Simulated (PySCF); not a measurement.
## Lr⁹⁹⁺ (lawrencium, charge +99) across methods

[He] 2s2, closed-shell 1S. Calculation: PySCF 2.14, in an even-tempered Gaussian basis (17 s from 100 bohr⁻², ratio 2.2; 8 p from 150 bohr⁻², ratio 2.4; 5 d from 460 bohr⁻², ratio 2.4; 5 f from 690 bohr⁻², ratio 2.4; 4 g from 1000 bohr⁻², ratio 2.4); the spin-free X2C one-electron Hamiltonian (Gaussian nucleus).

```tsv
method	E (hartree)	mean ε 1s (eV)	mean ε 2s (eV)	Σ⟨r²⟩ (bohr²)	⟨S²⟩
LDA	-15830.77	-168024.8	-43015.7	0.005304	0.000
r2SCAN	-15846.05	-168277.5	-43064.4	0.005299	0.000
TPSS	-15847.76	-168231.8	-43059.7	0.005297	0.000
PBE	-15848.77	-168185.2	-43052.4	0.005297	0.000
PBE0	-15847.29	-168429.9	-43102.8	0.005298	0.000
UHF	-15842.79267	-169163.6	-43252.6	0.005299	0.000
```

Estimate the same row for r2SCAN0.

E (hartree) = -15845.26; mean ε 1s (eV) = -168499.2; mean ε 2s (eV) = -43111.8; Σ⟨r²⟩ (bohr²) = 0.005299; ⟨S²⟩ = 0.000.
